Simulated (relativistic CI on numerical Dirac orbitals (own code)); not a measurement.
## Radial parameters of Es94+

Method of calculation: Dirac-Coulomb-Breit CI, KLI orbitals optimised for each configuration, a model potential for QED, unscaled Slater integrals (own radial code, finite nucleus).

Slater integrals F^k, G^k are unscaled and averaged over j, outside the closed core 1s2; ζ comes from projecting the Hamiltonian with its Breit term on Σ l·s of the shell.

- 2s2 2p: ζ(2p) = 3.1804e+07 cm⁻¹; <r>(2p) = 0.04572, <r^2>(2p) = 0.002596 (bohr units).
- 2s 2p2: F^2(2p,2p) = 1.9883e+06, G^1(2s,2p) = 2.2311e+06, ζ(2p) = 3.1784e+07 cm⁻¹; <r>(2s) = 0.04877, <r^2>(2s) = 0.002884, <r>(2p) = 0.04573, <r^2>(2p) = 0.002597 (bohr units).
- 2p3: F^2(2p,2p) = 1.9869e+06, ζ(2p) = 3.1765e+07 cm⁻¹; <r>(2p) = 0.04576, <r^2>(2p) = 0.002601 (bohr units).

Averages of the first 10 configurations, taken without configuration mixing, which lowers the lowest level and can move excited configurations by several eV; other configurations of the list can lie among them:

```tsv
Configuration	Parity	States	Average energy above the lowest level (eV)
2s2 2p	odd	6	3945.1
2s 2p2	even	30	8297.7
2p3	odd	20	12744.7
2s2 3s	even	2	21859.2
2s2 3p	odd	6	23167.3
2p2 3s	even	30	30577.0
2s2 3d	even	10	24067.8
2p2 3p	odd	90	31862.6
2p2 3d	even	150	32765.3
2s 2p 3s	odd	24	26170.7
```

Run time: the calculation behind this took 0.7 s of wall time on one thread (processor not recorded).
